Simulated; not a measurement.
The gradient vanishes at this geometry of TiCl3.

```xyz
4

Ti    -0.1766    -0.2011     0.3594
Cl     1.7831     0.1632    -0.9859
Cl    -1.0621    -1.2050     2.1547
Cl    -0.5443     1.2428    -1.5282
```
Charge 0, spin multiplicity 4.

Minimum or saddle, according to PBE0/def2-TZVP, unrestricted?

Minimum. Modes (cm⁻¹): 53, 66, 200, 272, 298, 450. At this level the state lies 74.6 kcal/mol above the end found at multiplicity 2. At this point <S²> = 3.76.
